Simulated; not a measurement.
Results of a calculation; reference values are marked as such.
Q: All-electron atom: Ac IX in [Hg] 6p1. Level of theory: Dirac Kohn-Sham, PBE, spin-unpolarised, spherical densities, finite nucleus; open shells fill j = l - 1/2 first; Fermi nuclear charge, rms radius 5.6697 fm (a radial shooting solver on a logarithmic mesh with Libxc functionals). Some entries of the table are withheld. Estimate them.

orbital  occ.  eigenvalue (Ry)  <r^2> (bohr^2)
1s1/2       2        -7853.646       0.0002874
2s1/2       2        -1454.207             (1)
2p1/2       2        -1402.120        0.002951
2p3/2       4        -1163.279        0.004120
3s1/2       2        -367.8474         0.02752
3p1/2       2              (2)         0.02479
3p3/2       4              (3)         0.03097
3d3/2       4        -250.6429         0.02334
3d5/2       6        -239.3889         0.02500
4s1/2       2        -96.63622          0.1288
4p1/2       2        -85.92621          0.1290
4p3/2       4        -71.95070          0.1574
4d3/2       4        -54.64359          0.1585
4d5/2       6        -52.05100          0.1678
4f5/2       6        -29.37390          0.1661
4f7/2       8        -28.72031          0.1709
5s1/2       2        -26.11141          0.5691
5p1/2       2        -22.06345          0.6240
5p3/2       4        -18.90322          0.7606
5d3/2       4        -12.94295          0.9791
5d5/2       6        -12.47401           1.035
6s1/2       2         -9.25717           2.450
6p1/2       1              (4)           2.870
6p3/2       0              (5)           3.394
5f5/2       0         -6.32298           2.054
5f7/2       0         -6.26301           2.103
7s1/2       0         -4.73576           7.927

A: 
(1) 2s1/2 <r^2> (bohr^2): 0.004257
(2) 3p1/2 eigenvalue (Ry): -343.9355
(3) 3p3/2 eigenvalue (Ry): -289.3986
(4) 6p1/2 eigenvalue (Ry): -7.95537
(5) 6p3/2 eigenvalue (Ry): -7.24542

Time and hardware: the calculation behind this took 0.16 s (wall time) on one thread (processor not recorded).
